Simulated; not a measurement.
All-electron atom: Rn8+ in [Xe] 4f14 5d10 (the NIST ground configuration).

Calculated with a radial shooting solver on a logarithmic mesh with Libxc functionals: Dirac Kohn-Sham, PBE, spin-unpolarised, spherical densities, finite nucleus; Fermi nuclear charge, rms radius 5.6915 fm.

Energy parts (Ry):
| part | energy |
|---|---|
| total | -47193.7902 |
| kinetic | 55905.3816 |
| electron-nucleus | -119626.1917 |
| Hartree | 17368.9412 |
| exchange-correlation | -841.9213 |

Orbitals (lengths in bohr, moments of r in powers of bohr; r(max) is where P^2 peaks):
orbital  occ.  eigenvalue (Ry)    r(max)  <1/r>      <r^2>  small-component weight
1s1/2       2        -7236.792  0.009126  109.2  0.0003154                1.09e-01
2s1/2       2        -1322.924   0.05366  27.24   0.004698                2.53e-02
2p1/2       2        -1273.839   0.03889  27.20   0.003278                2.55e-02
2p3/2       4        -1071.674   0.04708  21.08   0.004452                2.21e-02
3s1/2       2        -330.1910    0.1511  9.968    0.03039                8.60e-03
3p1/2       2        -307.7547    0.1403  9.882    0.02747                8.56e-03
3p3/2       4        -262.0298    0.1567  8.274    0.03371                7.57e-03
3d3/2       4        -225.3439    0.1212  8.176    0.02553                7.46e-03
3d5/2       6        -215.7694    0.1257  7.830    0.02721                7.20e-03
4s1/2       2        -84.52368    0.3380  4.253     0.1436                3.03e-03
4p1/2       2        -74.60156    0.3347  4.146     0.1445                2.93e-03
4p3/2       4        -63.10312    0.3674  3.591     0.1740                2.55e-03
4d3/2       4        -46.98081    0.3569  3.402     0.1775                2.35e-03
4d5/2       6        -44.83716    0.3666  3.281     0.1873                2.25e-03
4f5/2       6        -23.79393    0.3185  2.978     0.1931                1.90e-03
4f7/2       8        -23.27519    0.3229  2.932     0.1985                1.86e-03
5s1/2       2        -22.29049    0.7202  1.827     0.6584                8.88e-04
5p1/2       2        -18.67666    0.7479  1.713     0.7317                8.02e-04
5p3/2       4        -16.24180    0.8208  1.514     0.8831                6.81e-04
5d3/2       4        -10.97525    0.9126  1.287      1.183                5.12e-04
5d5/2       6        -10.62717    0.9377  1.246      1.248                4.87e-04

The highest occupied level is 5d5/2 at -144.59 eV. Summed over all electrons, <r^2> = 24.93 bohr^2, which gives a Langevin (diamagnetic) susceptibility term of -19.7 x 10^-6 cm^3/mol. The density falls to 0.001 e/bohr^3 at r = 2.47 bohr. For comparison, the ionisation energy in NIST's Atomic Spectra Database is 154 eV (theoretical). In exact Kohn-Sham theory the highest level is minus the ionisation energy, but local and semilocal functionals leave it too shallow, through self-interaction and a potential that decays too fast; potentials with the right tail come closer. The electron density at the nucleus is 3.759e+06 e/bohr^3.

Time and hardware: the run behind this took 0.14 s of wall time on one thread (processor not recorded).
